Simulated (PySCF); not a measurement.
## NMR parameters of WCp(GeH3)(CO)3

WCp(GeH3)(CO)3, C8H8GeO3W, point group C1.

Geometry:
```tsv
atom	x (Å)	y (Å)	z (Å)
W1	-0.426	0.005	-0.337
C2	-1.355	-0.695	1.685
C3	-1.321	0.737	1.687
C4	0.043	1.141	1.680
C5	0.849	-0.032	1.677
C6	-0.013	-1.165	1.680
H7	-2.248	-1.316	1.716
H8	-2.184	1.399	1.722
H9	0.413	2.165	1.690
H10	1.938	-0.059	1.699
H11	0.303	-2.206	1.686
Ge12	2.035	-0.007	-1.387
H13	2.798	-1.272	-0.924
H14	2.826	1.218	-0.866
H15	2.087	0.028	-2.927
C16	-0.193	1.588	-1.516
O17	-0.058	2.546	-2.144
C18	-2.179	0.022	-1.284
O19	-3.208	0.034	-1.797
C20	-0.210	-1.578	-1.521
O21	-0.084	-2.537	-2.149
```

GIAO calculations in PySCF on the PBE0-D3(BJ)/def2-SVP structure: isolated species, scalar relativity only through the core potential, equivalent atoms averaged; basis pcSseg-1 (pcSseg-2 on Ge, def2-TZVP on W).

(1) Give the isotropic shieldings (ppm) with B3LYP, PBE, PBE0.

(2) And the chemical shifts, against references computed in the same way?

(3) Which part of the shielding of Ge12 depends on the functional?

## Answers

(1) 
| atoms | environment | B3LYP | PBE | PBE0 |
| --- | --- | --- | --- | --- |
| Ge12 | germanium bonded to W, 3 H | 1471 | 1467 | 1524 |
| O19 | oxygen bonded to C | -143.4 | -130.0 | -138.9 |
| O17/O21 | oxygen bonded to C | -113.1 | -103.5 | -109.4 |
| C18 | carbon bonded to O, W | -71.9 | -57.7 | -64.2 |
| C16/C20 | carbon bonded to O, W | -59.6 | -45.9 | -52.3 |
| C2/C3/C4/C5/C6 | carbon bonded to 2 C, W, H | 84.3 | 86.4 | 90.4 |
| H7/H8/H9/H10/H11 | hydrogen on a carbon bonded to 2 C, W | 26.32 | 26.09 | 26.13 |
| H13/H14/H15 | hydrogen on a germanium bonded to W | 27.50 | 27.15 | 27.34 |
| HOMO–LUMO gap (eV) | – | 4.72 | 3.37 | 5.14 |

(2) 
| atoms | nucleus, reference | B3LYP | PBE | PBE0 |
| --- | --- | --- | --- | --- |
| O19 | 17O, H2O | 477.5 | 464.6 | 473.5 |
| O17/O21 | 17O, H2O | 447.2 | 438.2 | 444.0 |
| C18 | 13C, TMS | 251.1 | 237.7 | 248.6 |
| C16/C20 | 13C, TMS | 238.8 | 225.9 | 236.7 |
| C2/C3/C4/C5/C6 | 13C, TMS | 94.9 | 93.6 | 94.0 |
| H7/H8/H9/H10/H11 | 1H, TMS | 5.06 | 5.11 | 5.14 |
| H13/H14/H15 | 1H, TMS | 3.88 | 4.05 | 3.93 |

(3) Diamagnetic: B3LYP 2755, PBE 2755, PBE0 2755 ppm; paramagnetic: B3LYP -1284, PBE -1288, PBE0 -1231 ppm. The diamagnetic part, set mainly by inner electrons, hardly moves; the paramagnetic part goes with low-lying magnetically allowed excitations and carries the spread.

W is described by an effective core potential, so it has no shielding of its own here; spin–orbit effects on the atoms bonded to it, which can be large, are absent, and the values of these neighbours are rough. Relativistic effects, spin–orbit coupling among them, are left out; they matter for Ge and for the light atoms bonded to it. Unscaled 17O shifts of doubly bonded oxygen tend to come out too high, by tens of ppm or more. Experimental scales use liquid or dissolved standards, which lie at an offset from isolated H2O (liquid H2O: subtract about 36 ppm).

Run times: 3 timed runs behind this (inputs of 21 atoms) took 74 s to 1.7 min of wall time each, on 2 threads of Intel Xeon at 2.8 GHz. The hosts were shared with other jobs.
